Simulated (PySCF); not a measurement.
## A series of derivatives of CC=CC

Parent skeleton `[CH3:1][CH:2]=[CH:3][CH3:4]`; one hydrogen on atom 2 is replaced by X. Hydrogens on one atom are averaged.

[PySCF 2.14: geometry: GFN2-xTB; σ from GIAO-PBE0/pcSseg-1; one averaged value for each set of equivalent atoms; non-relativistic; a single conformation; no solvent]

Referencing at the same level of theory: 13C (σ = 186.93 ppm), 1H (σ = 31.72 ppm) vs TMS.

Parent (X = H): C1 15.4, C2 131.8, C3 131.8, C4 15.4, H(C1) 1.80, H(C3) 5.73, H(C4) 1.80 ppm. Effects are Δδ = δ(X) − δ(H), positive for deshielding.

Question: Give Δδ (ppm) for X = cPr, iPr, CH2SiH3.

Answer: 
| X | SMILES | C1 | C2 | C3 | C4 | H(C1) | H(C3) | H(C4) |
| --- | --- | --- | --- | --- | --- | --- | --- | --- |
| cPr | C/C=C(\C)C1CC1 | +6.5 | +16.0 | -15.4 | +0.4 | +0.18 | -0.93 | -0.03 |
| iPr | C/C=C(/C)C(C)C | +5.5 | +20.0 | -7.4 | -1.1 | -0.10 | -0.17 | -0.06 |
| CH2SiH3 | C/C=C(/C)C[SiH3] | +13.0 | +7.7 | -6.4 | +1.9 | +0.04 | -0.29 | -0.05 |

Question: Which position responds most, and to which substituents?

Answer: C2: from +7.7 ppm with CH2SiH3 to +20.0 ppm with iPr.

Time and hardware: 4 timed runs behind this (PBE0/pcSseg-1 NMR shielding; inputs of 12 to 21 atoms) took 6 to 44 s of wall time each, on one thread of various Arm Neoverse processors (where recorded). Some hosts were shared with other jobs, which can slow a run.
